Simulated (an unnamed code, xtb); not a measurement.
System: HO, charge 1, multiplicity 3. SMILES: [OH+]

Atoms: O1, H2. Bonds: O1-H2.

Optimised bond lengths (Å) and angles (degrees) at several levels: GFN-FF with xtb; GFN1-xTB with xtb; PBE0/def2-TZVP with the unnamed code.

```tsv
coordinate	GFN-FF	GFN1-xTB	PBE0/def2-TZVP
O1-H2	0.966	…	1.035
```

Task: Fill in the missing entries.

Result: 
- O1-H2, GFN1-xTB: 1.053
